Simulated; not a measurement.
Q: These are the eigenvalues of the occupied orbitals of an atom or ion with whole-number occupations (hartree). Method: scalar-relativistic Kohn-Sham, SOGGA, spin-polarised, spherical densities, finite nucleus; Fermi nuclear charge, rms radius of each element as measured or else 0.836 A^(1/3) + 0.57 fm; computed with a radial shooting solver on a logarithmic mesh with Libxc functionals.

| orbital | eigenvalue |
|---|---|
| 1s down | -6556.876 |
| 1s up | -6556.875 |
| 2s up | -1317.061 |
| 2s down | -1317.056 |
| 2p up | -1009.065 |
| 2p down | -1009.061 |
| 3s up | -350.2679 |
| 3s down | -350.2661 |
| 3p up | -267.7384 |
| 3p down | -267.7366 |
| 3d up | -214.5772 |
| 3d down | -214.5741 |
| 4s up | -98.45055 |
| 4s down | -98.44688 |
| 4p up | -71.70945 |
| 4p down | -71.70607 |
| 4d up | -51.46831 |
| 4d down | -51.46433 |
| 4f up | -32.23542 |
| 4f down | -32.23164 |
| 5s up | -24.84613 |
| 5s down | -24.83759 |
| 5p up | -16.01873 |
| 5p down | -16.01114 |
| 5d up | -8.75734 |
| 5d down | -8.74956 |
| 6s up | -4.39619 |
| 6s down | -4.35959 |
| 6p up | -2.14853 |
| 5f up | -2.10512 |
| 5f down | -2.08789 |
| 6p down | -2.08050 |
| 7s up | -0.51806 |
| 6d up | -0.48293 |
| 7s down | -0.44911 |
| 6d down | -0.39658 |
| 7d up | -0.02840 |

Which element is it, and in what charge state? The configuration may be excited. Open shells, if any, are filled with parallel spins first.

A: Z = 109, meitnerium, charge 0: Mt in [Rn] 5f14 6d6 7s2 7d1. The list shows which subshells hold electrons but not how many an open one holds; the 1s level, -6556.9 hartree, gives Z - s = 114.5 by -(Z - s)^2/2, which with screening and relativity narrows Z to a few neighbours, and the depths of the outer levels then fix element, charge and occupations together.

The run behind this took 0.47 s (wall time) on one thread (processor not recorded).
